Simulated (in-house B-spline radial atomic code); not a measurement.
Configurations of Pa VI (Pa5+), with energies counted from [Xe] 4f14 5d10 6s2 6p6. Computed with a radial B-spline atomic code at the basis-set limit: Dirac-Hartree-Fock, average of configuration, Fermi nucleus of rms radius 5.69952 fm. Energies include first-order Breit, QED and recoil terms.

Occupations are held fixed; configurations that lie above the ionisation limit could autoionise.

| configuration | E - E(ref) (eV) | highest orbital | its <r> (bohr) |
| --- | --- | --- | --- |
| [Xe] 4f14 5d10 (5f5/2)1 6s2 (6p1/2)1 (6p3/2)4 | 25.732 | 5f5/2 | 1.307 |
| [Xe] 4f14 5d10 6s2 (6p1/2)2 (6p3/2)3 8s1 | 47.426 | 8s1/2 | 4.967 |
| [Xe] 4f14 (5d3/2)3 (5d5/2)6 6s2 6p6 (7p1/2)1 | 124.74 | 7p1/2 | 3.239 |
| [Kr] 4d10 4f14 5s2 (5p1/2)2 (5p3/2)3 5d10 6s2 6p6 (6d3/2)1 | 211.21 | 6d3/2 | 2.15 |
| [Kr] (4d3/2)4 (4d5/2)5 4f14 5s2 5p6 5d10 (5f7/2)1 6s2 6p6 | 715.41 | 5f7/2 | 1.254 |

Question: Order these further configurations by energy, lowest first.
A. [Kr] 4d10 4f14 5s2 (5p1/2)2 (5p3/2)3 5d10 6s2 6p6 (10g9/2)1
B. [Kr] 4d10 4f14 5s2 (5p1/2)2 (5p3/2)3 5d10 6s2 6p6 (9f5/2)1
C. [Xe] 4f14 (5d3/2)3 (5d5/2)6 6s2 6p6 (9p1/2)1
D. [Xe] 4f14 (5d3/2)3 (5d5/2)6 6s2 6p6 (9g7/2)1
E. [Xe] 4f14 5d10 (5g7/2)1 6s1 6p6

Answer: E (85.122 eV), C (147.14 eV), D (156.1 eV), B (252.14 eV), A (256.31 eV).

Question: How far above the reference does [Xe] (4f5/2)6 (4f7/2)7 5d10 6s2 6p6 (6d3/2)1 lie?

Answer: 372.05 eV; its least bound orbital is 6d3/2 with <r> = 2.138 bohr.

Timing: 12 timed runs behind this needed 1.1 to 2.9 s of wall time each (median 1.3 s), on one thread (processor not recorded).
